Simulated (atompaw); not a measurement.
**Before and after: PAW (atompaw) potential for Lr (Z = 103)**

```json
{"Element": "Lr (Z = 103)", "Generator": "atompaw 4.2.0.5", "Type": "PAW", "Functional": "PBE", "Relativity": "scalar-relativistic", "Frozen core": "[Xe] 4f14 5d10", "Valence charge": "25", "Reference configuration": "5f14 6s2 6p6 6d0 7s2 7p0.5 (charge +0.5)", "Partial waves": "6s (bound): rc 1.50 bohr; 7s (bound): rc 1.85 bohr; 6p (bound): rc 2.05 bohr; 7p (bound): rc 3.00 bohr; 6d (bound, empty): rc 3.00 bohr; 6d channel at 2.45 Ry: rc 3.00 bohr; 5f (bound): rc 0.90 bohr; 5f channel at 1.5 Ry: rc 0.90 bohr", "Local potential": "bessel scheme, radius 2.20 bohr", "Core correction": "smooth core density matched at 2.65 bohr", "Augmentation charge": "sinc compensation charge, radius 2.60 bohr; PAW radius 3.00 bohr; waves and projectors: modrrkj vanderbiltortho"}
```

Change: augmentation sinc compensation charge, radius 2.60 bohr; PAW radius 3.00 bohr; waves and projectors: custom rrkj vanderbiltortho.

Cutoffs: the cutoffs (Ry, on a coarse ladder) from which the occupation-weighted sum of valence levels, in a spherical-Bessel basis at the reference potential, stays within 10 and 1 mRy of its value at 400 Ry; they do not see the model core or the augmentation charge, which bear on the density cutoff.

Problem. What does the change do?

Solution. The range in which the p phases agree narrows (upper end 4.9 → 2.8); the range in which the d phases agree widens (upper end 2.2 → at the end of the scan); neither file shows a bound ghost.

| quantity | base | changed |
| --- | --- | --- |
| cutoff, loose | 160 Ry | 260 Ry |
| cutoff, tight | over 300 Ry | over 300 Ry |
| loose cutoff by channel (10 mRy a level) | s 12 Ry, p 15 Ry, f 140 Ry | s 18 Ry, p 15 Ry, f 160 Ry |
| bound ghosts | none | none |
| s: phases at 3.02 bohr within 0.05 rad from the reference energy up to (Ry; the scan ends near 5) | 3.1 | 4.0 |
| p: phases at 3.02 bohr within 0.05 rad from the reference energy up to (Ry; the scan ends near 5) | 4.9 | 2.8 |
| d: phases at 3.02 bohr within 0.05 rad from the reference energy up to (Ry; the scan ends near 5) | 2.2 | to the end of the scan |
| f: phases at 3.02 bohr within 0.05 rad from the reference energy up to (Ry; the scan ends near 5) | -1.2 | to the end of the scan |
| lowest overlap eigenvalue by channel | s 0.45, p 0.74, d 1.00, f 0.04 | s 0.09, p 0.49, d 0.89, f 1.00 |

 The cutoffs see the waves, projectors and local potential, not the compensation charge or the core.

Of two timed runs behind this, the shorter needed 10 s of wall time and the longer 11 s, on one thread (processor not recorded).
